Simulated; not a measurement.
Reactions of `C[Si](C)(O)Cl`.

Program: an electronic-structure code. Geometries: PBE0-D4/def2-TZVP. ΔE: electronic, gas phase. CCSD(T)/CBS adds triple-zeta CCSD(T) − MP2 to the extrapolated MP2 energy (def2 sets, frozen cores). This one scheme is used for every species. Functionals use def2-TZVPP. def2 core potentials past Kr. For Au, K outer-core shells are correlated without core-valence functions, which leaves a few kJ/mol of doubt a bond. Scalar relativity is left out up to krypton. One conformer a species, not always the lowest.

| reaction | CCSD(T)/CBS(def2) (eV) |
| --- | --- |
| `C[Si](C)(O)Cl` + `[SH][K]` → `C[S][K]` + `C[SiH](O)Cl` | 1.00 |
| `C[Si](C)(O)Cl` + SiH₄ → `C[Si](O)([SiH3])Cl` + CH₄ | 0.13 |
| `C[Si](C)(O)Cl` + `[OH][Au]` → `C[O][Au]` + `C[SiH](O)Cl` | ? |
| `C[Si](C)(O)Cl` + `NC[SiH2]O` → `CO[SiH2]CN` + `C[SiH](O)Cl` | 1.18 |
| `C[Si](C)(O)Cl` + H₂S → `C[Si](C)(S)Cl` + H₂O | ? |
| `C[Si](C)(O)Cl` + `O[SiH](F)O[SiH2]F` → `CO[SiH](F)O[SiH2]F` + `C[SiH](O)Cl` | 1.16 |

Fill in the missing values. (Estimate.)

The calculation gave: `C[Si](C)(O)Cl` + `[OH][Au]` → `C[O][Au]` + `C[SiH](O)Cl`: +1.17 eV; `C[Si](C)(O)Cl` + H₂S → `C[Si](C)(S)Cl` + H₂O: +0.42 eV.

Largest T1 diagnostic: 0.033, for `C[O][Au]`, so its coupled-cluster energy is less sure.

Wall times of runs on species here: PBE0-D4/def2-TZVP vibrational analysis (14 runs), 0.8 s to 3.6 min each. They ran on 2 to 4 threads of various AMD EPYC and Arm Neoverse processors (where recorded). Some shared hosts; development build.
